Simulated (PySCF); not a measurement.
Job file and geometry (Å, from PBE0-D3(BJ)/def2-SVP) of an NMR shielding run on Ga(NCO)3 (O=C=[N][Ga]([N]=C=O)[N]=C=O, C3GaN3O3), GIAO B3LYP/pcSseg-1 Ga:pcSseg-2 NMR shielding, non-relativistic, gas phase in PySCF; density fitting, a coarse starting grid and PySCF grid level 2 are the driver's defaults:

```
$ OMP_NUM_THREADS=1 python probes_run.py task.json out

{"job": {"kind": "nmr", "xc": "B3LYP", "basis": {"default": "pcSseg-1", "Ga": "pcSseg-2"}, "pop": false}, "charge": 0, "multiplicity": 1}
Ga    -0.025616    -0.014589    -0.023952
N      1.764128     0.006125    -0.046837
C      2.963249    -0.021896    -0.050978
O      4.129129    -0.043773    -0.055814
N     -0.929844     1.529746    -0.038314
C     -1.425931     2.621828    -0.019347
O     -1.918005     3.678889    -0.003882
N     -0.906304    -1.572026     0.000992
C     -1.482879    -2.620502     0.083750
O     -2.043277    -3.640543     0.158803
```

Q: What does the program print?

A: 
```
coarse grid: 53856 points
cycle   1  E = -2428.8859983043  dE =  1.658e+00  |g| = 1.773e+00  |ddm| = 3.354e+00
cycle   2  E = -2427.4306813865  dE =  1.455e+00  |g| = 3.425e+00  |ddm| = 2.402e+00
cycle   3  E = -2429.1216809399  dE = -1.691e+00  |g| = 8.836e-01  |ddm| = 2.033e+00
cycle   4  E = -2429.2742722652  dE = -1.526e-01  |g| = 1.891e-01  |ddm| = 5.694e-01
cycle   5  E = -2429.2801742330  dE = -5.902e-03  |g| = 8.225e-02  |ddm| = 1.096e-01
cycle   6  E = -2429.2811093512  dE = -9.351e-04  |g| = 1.662e-02  |ddm| = 3.937e-02
cycle   7  E = -2429.2811630107  dE = -5.366e-05  |g| = 2.707e-03  |ddm| = 1.008e-02
cycle   8  E = -2429.2811645047  dE = -1.494e-06  |g| = 6.259e-04  |ddm| = 2.019e-03
final grid: 113520 points
cycle   9  E = -2429.2812512768  dE =  3.268e-07  |g| = 1.454e-03  |ddm| = 1.497e-03
cycle  10  E = -2429.2812488869  dE =  2.390e-06  |g| = 3.757e-03  |ddm| = 2.975e-03
cycle  11  E = -2429.2812517089  dE = -2.822e-06  |g| = 3.321e-04  |ddm| = 2.108e-03
cycle  12  E = -2429.2812517282  dE = -1.923e-08  |g| = 6.983e-05  |ddm| = 1.724e-04
cycle  13  E = -2429.2812517289  dE = -7.431e-10  |g| = 2.015e-05  |ddm| = 4.387e-05
converged SCF energy = -2429.2812517289

GIAO shielding tensors (ppm)
atom      isotropic    diamagn.    paramagn.     s11        s22        s33       span
  0 Ga    1576.144    2643.107   -1066.963   1294.311   1713.386   1720.733    426.422
  1 N      218.001     324.206    -106.205    149.455    171.244    333.304    183.850
  2 C       53.988     261.355    -207.367    -60.124    -59.813    281.900    342.024
  3 O      191.569     400.238    -208.669     84.063    106.804    383.840    299.777
  4 N      218.454     324.108    -105.654    150.430    171.846    333.086    182.655
  5 C       53.762     261.245    -207.483    -60.560    -60.191    282.037    342.597
  6 O      191.158     400.155    -208.997     83.613    105.821    384.040    300.427
  7 N      218.907     324.027    -105.119    150.871    172.189    333.663    182.792
  8 C       53.896     261.244    -207.348    -60.463    -59.997    282.148    342.611
  9 O      191.438     400.134    -208.696     83.364    106.479    384.471    301.107
```

Q: Turn these shieldings into chemical shifts. δ = σ(ref) − σ, references computed at the same level: [Ga(H2O)6]3+ for 71Ga (σref 1798.95); 15N (σref 263.54) against NH3; TMS for 13C (σref 179.24); 17O (σref 334.04) against H2O.

A: Averaging equivalent atoms: Ga 0: 223; N 1/4/7: 45.1; C 2/5/8: 125.4; O 3/6/9: 142.7 ppm. Experimental scales use liquid or dissolved standards, which lie at an offset from isolated NH3 (liquid NH3: subtract about 20 ppm) and H2O (liquid H2O: subtract about 36 ppm).

Relativistic effects, spin–orbit coupling among them, are left out; they matter for Ga and for the light atoms bonded to it.

Size and cost of the density-fitted run: 216 basis functions, 28 s wall time on 1 thread of an Arm Neoverse V2, shared host; peak memory 1.1 GiB.
